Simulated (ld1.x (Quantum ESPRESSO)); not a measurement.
Logarithmic derivatives: Po (Z = 84), PAW

```
Element                 : polonium (Po)
Generator               : ld1.x (Quantum ESPRESSO) 7.5
Type                    : PAW
Functional              : PBE
Relativity              : scalar-relativistic
Frozen core             : [Kr] 4d10 4f14
Valence charge          : 24
Reference configuration : 5s2 5p6 5d10 6s2 6p3 (charge +1)
Partial waves           : 5s (bound): rcut 1.30, rcutus 1.55 bohr; 6s (bound): rcut 1.30, rcutus 1.55 bohr; 5p (bound): rcut 1.30, rcutus 1.75 bohr; 6p (bound): rcut 1.30, rcutus 1.75 bohr; 5d (bound): rcut 0.95, rcutus 1.30 bohr; 5d channel at -1.15 Ry: rcut 0.95, rcutus 1.30 bohr
Local potential         : all-electron potential smoothed inside 1.40 bohr (lloc = -1)
Core correction         : Bessel-smoothed model core inside 1.35 bohr
Augmentation charge     : PSQ, inside the norm-conserving radii
```

The phase is arctan(r·u′/u) with u = r·R(r), unwrapped; energies in Ry, scanned from -15 to 5 Ry. A pole is an energy at which the radial function vanishes at the test radius. The pseudo phase is shifted by a multiple of π to meet the all-electron one at the reference energy, and phase errors are pseudo minus all-electron; the curves can meet again beyond the range given. Levels narrower than the energy grid can be missing from the lists of poles.

```tsv
channel	radius (bohr)	reference energy (Ry)	poles, all-electron	poles, pseudo	unbroken range about the reference energy with phases within 0.05 rad	phase error 1 Ry above the reference energy (rad)
s	1.89	-1.84	-13.21, 3.08	-13.21, 3.10	the whole range	+0.000
p	1.89	-0.95	-8.26	-8.26	the whole range	-0.009
d	1.89	-3.07	-2.34	-2.34	the whole range	+0.000
```

The ghost test of this file was not conclusive. Its overlap operator is not positive definite in a basis up to 400 Ry (lowest eigenvalue d -6.38), so the file is unfit for use: the generalised eigenproblem breaks down once the basis is large enough, and its test numbers describe a broken file.

Phases in the p channel:

| E (Ry) | all-electron | pseudo |
| --- | --- | --- |
| -15.00 | 1.417 | 1.416 |
| -14.52 | 1.413 | 1.412 |
| -14.04 | 1.409 | 1.408 |
| -13.56 | 1.405 | 1.404 |
| -13.08 | 1.400 | 1.399 |
| -12.60 | 1.395 | 1.394 |
| -12.12 | 1.389 | 1.388 |
| -11.64 | 1.382 | 1.381 |
| -11.16 | 1.374 | 1.373 |
| -10.68 | 1.363 | 1.362 |
| -10.20 | 1.349 | 1.347 |
| -9.72 | 1.325 | 1.324 |
| -9.24 | 1.276 | 1.273 |
| -8.76 | 0.992 | 0.988 |
| -8.28 | -1.560 | -1.560 |
| -7.80 | -1.697 | -1.698 |
| -7.32 | -1.738 | -1.739 |
| -6.84 | -1.762 | -1.764 |
| -6.36 | -1.782 | -1.783 |
| -5.88 | -1.800 | -1.802 |
| -5.40 | -1.818 | -1.820 |
| -4.92 | -1.838 | -1.840 |
| -4.44 | -1.861 | -1.863 |
| -3.96 | -1.887 | -1.889 |
| -3.48 | -1.919 | -1.921 |
| -3.00 | -1.960 | -1.961 |
| -2.52 | -2.012 | -2.014 |
| -2.04 | -2.084 | -2.086 |
| -1.56 | -2.188 | -2.189 |
| -1.08 | -2.347 | -2.347 |
| -0.60 | -2.606 | -2.606 |
| -0.12 | -3.013 | -3.018 |
| 0.36 | -3.509 | -3.525 |
| 0.84 | -3.908 | -3.930 |
| 1.32 | -4.160 | -4.184 |
| 1.80 | -4.316 | -4.341 |
| 2.28 | -4.418 | -4.444 |
| 2.76 | -4.489 | -4.517 |
| 3.24 | -4.542 | -4.572 |
| 3.72 | -4.582 | -4.615 |
| 4.20 | -4.615 | -4.652 |
| 4.68 | -4.642 | -4.684 |

Timing: the calculation behind this needed 2 s on one thread (processor not recorded).
